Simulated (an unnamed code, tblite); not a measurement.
Species of one formula, C21H18IrN3O3 (singlet), each relaxed with PBE-D4/def2-SVP in the unnamed code.

In the def2 sets Ir takes a core potential; there is no spin–orbit coupling. The xTB rows come from tblite. LC-ωPBE has ω = 0.4 bohr⁻¹. Single mean-field runs in def2-SVP, def2-TZVP are fitted with def2-universal-jkfit.

Run but left out: HF/def2-SVP, MP2/def2-SVP (A: restricted singlet, unstable towards broken spin symmetry).

A: The restricted singlet is unstable towards broken spin symmetry in Hartree–Fock (as tested in another run); at PBE-D4/def2-SVP, PBE-D4/def2-TZVP, r2SCAN-D4/def2-TZVP, PBE0-D4/def2-SVP and others this wasn't settled. B: The restricted singlet is unstable towards broken spin symmetry in Hartree–Fock (as tested in another run); at PBE-D4/def2-SVP, PBE-D4/def2-TZVP, r2SCAN-D4/def2-TZVP, PBE0-D4/def2-SVP and others this wasn't settled.

Other spin states weren't relaxed.

A:

```xyz
46

C     1.222    0.780   -2.444
C     1.780    1.905   -3.133
C     2.466    1.763   -4.330
C     2.645    0.486   -4.924
C     2.122   -0.626   -4.284
C     1.406   -0.527   -3.050
C     0.928   -1.749   -2.478
C    -1.823    1.864    1.122
C    -1.951    2.867    2.137
C    -3.057    3.700    2.205
C    -4.114    3.594    1.264
C    -4.022    2.638    0.265
C    -2.903    1.756    0.157
C    -2.917    0.822   -0.927
C     1.683   -1.348    1.849
C     3.011   -1.361    2.385
C     3.351   -2.144    3.478
C     2.388   -2.970    4.115
C     1.092   -2.980    3.626
C     0.696   -2.191    2.501
C    -0.675   -2.275    2.101
Ir   -0.322   -0.389   -0.159
N     0.225   -1.877   -1.375
N    -2.009   -0.093   -1.188
N    -1.235   -1.661    1.081
O     0.598    1.017   -1.327
O    -0.747    1.132    1.141
O     1.463   -0.579    0.823
H     1.641    2.889   -2.661
H     2.880    2.656   -4.823
H     3.192    0.381   -5.872
H     2.254   -1.628   -4.724
H     1.181   -2.676   -3.027
H     0.007   -2.845   -1.108
H    -1.124    2.944    2.858
H    -3.111    4.459    3.003
H    -4.986    4.261    1.324
H    -4.829    2.542   -0.480
H    -3.783    0.882   -1.613
H    -2.179   -0.647   -2.036
H     3.748   -0.713    1.888
H     4.385   -2.120    3.857
H     2.665   -3.586    4.982
H     0.326   -3.609    4.109
H    -1.325   -2.925    2.717
H    -2.244   -1.821    0.978
```

B:

```xyz
46

C    -2.335   -1.550    1.314
C    -3.590   -2.201    1.090
C    -4.320   -2.763    2.128
C    -3.847   -2.711    3.463
C    -2.637   -2.085    3.718
C    -1.851   -1.493    2.682
C    -0.614   -0.882    3.080
C    -0.679    1.146   -2.339
C    -0.650    1.111   -3.770
C    -1.239    2.105   -4.538
C    -1.897    3.205   -3.930
C    -1.940    3.272   -2.546
C    -1.346    2.273   -1.717
C    -1.449    2.461   -0.300
C     2.953    0.510    0.060
C     4.054    1.423    0.082
C     5.356    1.008   -0.164
C     5.646   -0.349   -0.449
C     4.601   -1.260   -0.479
C     3.248   -0.879   -0.230
C     2.262   -1.922   -0.290
Ir    0.035   -0.050    0.321
N     0.241   -0.283    2.286
N    -0.966    1.678    0.633
N     0.981   -1.784   -0.072
O    -1.727   -1.068    0.262
O    -0.107    0.158   -1.710
O     1.770    1.013    0.313
H    -3.947   -2.234    0.050
H    -5.281   -3.254    1.907
H    -4.430   -3.159    4.281
H    -2.251   -2.033    4.749
H    -0.367   -0.926    4.158
H     1.085    0.099    2.735
H    -0.139    0.254   -4.232
H    -1.194    2.036   -5.637
H    -2.362    3.988   -4.545
H    -2.444    4.118   -2.052
H    -1.993    3.368    0.029
H    -1.146    1.989    1.595
H     3.818    2.475    0.298
H     6.172    1.748   -0.139
H     6.678   -0.672   -0.647
H     4.802   -2.320   -0.703
H     2.637   -2.932   -0.548
H     0.406   -2.628   -0.194
```

Q: Estimate which lies lowest at each level, and how far above it the others are (eV).

A: 
```json
{"level": "GFN1-xTB", "A": "0.26", "B": "0.00"}
{"level": "GFN2-xTB", "A": "0.19", "B": "0.00"}
{"level": "PBE-D4/def2-SVP", "A": "0.05", "B": "0.00"}
{"level": "PBE-D4/def2-TZVP", "A": "0.05", "B": "0.00"}
{"level": "r2SCAN-D4/def2-TZVP", "A": "0.06", "B": "0.00"}
{"level": "PBE0-D4/def2-SVP", "A": "0.09", "B": "0.00"}
{"level": "PBE0-D4/def2-TZVP", "A": "0.09", "B": "0.00"}
{"level": "LC-ωPBE/def2-TZVP", "A": "0.13", "B": "0.00"}
```
Point groups (tolerance 0.1 Å): A C3, B not assigned. A and B have the same bonds, so they are conformers or stereoisomers.

Wall time of the runs with 46 atoms in the input: PBE0-D4/def2-SVP single point in the unnamed code (2 runs), 4.7 to 6 s each on one NVIDIA H100 GPU, with 4 threads; PBE-D4/def2-SVP single point in the unnamed code (2 runs), 4.4 to 6.5 s each on one NVIDIA H100 GPU, with 4 threads; LC-wPBE/def2-TZVP single point in the unnamed code (2 runs), 9 to 10 s each on one NVIDIA H100 GPU, with 4 threads; PBE-D4/def2-TZVP single point in the unnamed code (2 runs), 10 to 13 s each on one NVIDIA H100 GPU, with 4 threads; PBE0-D4/def2-TZVP single point in the unnamed code (2 runs), 9 to 14 s each on one NVIDIA H100 GPU, with 4 threads; r2SCAN-D4/def2-TZVP single point in the unnamed code (2 runs), 11 to 14 s each on one NVIDIA H100 GPU, with 4 threads. They ran on 4 threads of AMD EPYC 7R13, plus one NVIDIA H100 GPU. The hosts and some GPUs were shared, and the unnamed code was a development build.
